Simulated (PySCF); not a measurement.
A ladder of Hamiltonians for Fl¹¹⁰⁺ (flerovium, charge +110)

Occupied: 1s1/2, 2s1/2. Hartree-Fock calculated with PySCF 2.14 in an uncontracted even-tempered set (17 s from 45 bohr⁻², ratio 2.3; 16 p from 54 bohr⁻², ratio 2.3), Gaussian nucleus throughout. NR is non-relativistic, sf-X2C the spin-free one-electron X2C Hamiltonian, X2C adds the bare one-electron spin-orbit term, X2C-SNSO screens it by Boettger's factors, DC is four-component Dirac-Coulomb, and the Gaunt and Breit terms are added at first order (total energies over the DC spinors, levels after relaxing the spinors in that mean field). QED terms are absent. Levels marked empty are virtual spinors of this ion.

```json
{"Hamiltonian": "NR", "E (hartree)": "-16063.4270", "E − E(DC) (hartree)": "4628.6819", "CPU seconds": "0.45"}
{"Hamiltonian": "sf-X2C", "E (hartree)": "-20668.3308", "E − E(DC) (hartree)": "23.7781", "CPU seconds": "0.28"}
{"Hamiltonian": "X2C", "E (hartree)": "-20668.3308", "E − E(DC) (hartree)": "23.7781", "CPU seconds": "0.28"}
{"Hamiltonian": "X2C-SNSO", "E (hartree)": "-20668.3308", "E − E(DC) (hartree)": "23.7781", "CPU seconds": "0.28"}
{"Hamiltonian": "DC", "E (hartree)": "-20692.1089", "E − E(DC) (hartree)": "0.0000", "CPU seconds": "5.1"}
{"Hamiltonian": "DC+Gaunt", "E (hartree)": "-20658.2648", "E − E(DC) (hartree)": "33.8441", "CPU seconds": "8.5"}
{"Hamiltonian": "DC+Breit", "E (hartree)": "-20659.1411", "E − E(DC) (hartree)": "32.9679", "CPU seconds": "67"}
```

```tsv
level (eV)	NR	sf-X2C	X2C	X2C-SNSO	DC	DC+Gaunt	DC+Breit
1s1/2	-173627.9	-220010.4	-220010.4	-220010.4	-220556.7	-219758.1	-219769.6
2s1/2	-42511.9	-57258.4	-57258.4	-57258.4	-57351.1	-57237.7	-57249.4
2p1/2 (empty)	-41860.5	-46262.9	-56535.9	-56237.6	-56394.6	-56197.0	-56215.0
2p3/2 (empty)	-41860.5	-46262.9	-43506.8	-43548.6	-43564.0	-43485.7	-43505.4
3s1/2 (empty)	-18554.6	-23420.8	-23420.8	-23420.8	-23445.7	-23415.7	-23420.5
```

| interval (eV) | X2C | X2C-SNSO | DC | DC+Gaunt | DC+Breit |
| --- | --- | --- | --- | --- | --- |
| 2p3/2 − 2p1/2 | 13030 | 12690 | 12830 | 12710 | 12710 |

Weight of the small component: 1s1/2 0.217, 2s1/2 0.0561, 2p1/2 0.0563, 2p3/2 0.0433, 3s1/2 0.0229.

The whole ladder took 83 s of wall time on 1 thread of Neoverse-V1 (shared host), launched as `OMP_NUM_THREADS=1 python relrun3.py TASK.json OUT` (a driver that calls PySCF for each Hamiltonian).
